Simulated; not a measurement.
Species: Rh30+. Configuration: [Ne] 3s2 3p3. Method: Dirac Kohn-Sham, LDA (Slater exchange, Perdew-Wang correlation), spin-unpolarised, spherical densities, point nucleus; open shells fill j = l - 1/2 first; computed with a radial shooting solver on a logarithmic mesh with Libxc functionals.

Spin-orbit splittings of the eigenvalues, e(l+1/2) - e(l-1/2), with zeta = 2 splitting/(2l+1) and mean radii in bohr:

2p: occ. 6; splitting (eV) 147.9; zeta (eV) 98.62; <r> j=l-1/2 0.1187; <r> j=l+1/2 0.1234
3p: occ. 3; splitting (eV) 35.28; zeta (eV) 23.52; <r> j=l-1/2 0.3306; <r> j=l+1/2 0.3378

Cost: the run behind this took 0.07 s on one thread (processor not recorded).
